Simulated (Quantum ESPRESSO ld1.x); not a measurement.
Task: All-electron atom: Ac3+ in [Ar] 3d10 4s2 4p(1/2: 2, 3/2: 3) 4d10 4f14 5s2 5p6 5d10 6s2 6p6 7s1 (not the ground configuration). Method: Dirac Kohn-Sham, PW91, spin-unpolarised, spherical densities, point nucleus; computed with ld1.x of Quantum ESPRESSO 7.5. Some entries of the table are withheld. Estimate them.

| orbital | occ. | eigenvalue (Ry) | <r^2> (bohr^2) | <1/r> (bohr^-1) |
|---|---|---|---|---|
| 1s1/2 | 2 | (1) | 0.0002867 | 116.1 |
| 2s1/2 | 2 | -1453.48 | 0.004249 | 29.12 |
| 2p1/2 | 2 | -1400.00 | 0.002949 | 29.02 |
| 2p3/2 | 4 | -1160.90 | 0.004119 | 21.93 |
| 3s1/2 | 2 | -365.509 | 0.02747 | 10.62 |
| 3p1/2 | 2 | -341.283 | 0.02477 | 10.52 |
| 3p3/2 | 4 | -286.661 | 0.03095 | 8.652 |
| 3d3/2 | 4 | -247.938 | 0.02332 | 8.555 |
| 3d5/2 | 6 | -236.671 | 0.02498 | 8.166 |
| 4s1/2 | 2 | (2) | 0.1280 | 4.554 |
| 4p1/2 | 2 | -82.8592 | 0.1283 | (3) |
| 4p3/2 | 3 | -68.7693 | 0.1563 | (4) |
| 4d3/2 | 4 | -51.4672 | 0.1569 | 3.619 |
| 4d5/2 | 6 | -48.8442 | 0.1660 | 3.484 |
| 4f5/2 | 6 | -26.1820 | 0.1624 | 3.208 |
| 4f7/2 | 8 | -25.5151 | 0.1669 | 3.157 |
| 5s1/2 | 2 | -22.1438 | 0.5576 | 2.012 |
| 5p1/2 | 2 | -18.0281 | (5) | 1.901 |
| 5p3/2 | 4 | -14.7597 | (6) | 1.665 |
| 5d3/2 | 4 | -8.71659 | 0.9588 | (7) |
| 5d5/2 | 6 | -8.22920 | 1.017 | (8) |
| 6s1/2 | 2 | -5.06478 | 2.636 | 0.8633 |
| 6p1/2 | 2 | (9) | 3.241 | 0.7716 |
| 6p3/2 | 4 | (10) | 4.007 | 0.6812 |
| 7s1/2 | 1 | -1.66114 | 12.34 | 0.3848 |

Result: 
(1) 1s1/2 eigenvalue (Ry): -7861.93
(2) 4s1/2 eigenvalue (Ry): -93.6555
(3) 4p1/2 <1/r> (bohr^-1): 4.442
(4) 4p3/2 <1/r> (bohr^-1): 3.801
(5) 5p1/2 <r^2> (bohr^2): 0.6101
(6) 5p3/2 <r^2> (bohr^2): 0.7442
(7) 5d3/2 <1/r> (bohr^-1): 1.445
(8) 5d5/2 <1/r> (bohr^-1): 1.395
(9) 6p1/2 eigenvalue (Ry): -3.85436
(10) 6p3/2 eigenvalue (Ry): -3.26935

The run behind this took 0.88 s on one thread (processor not recorded).
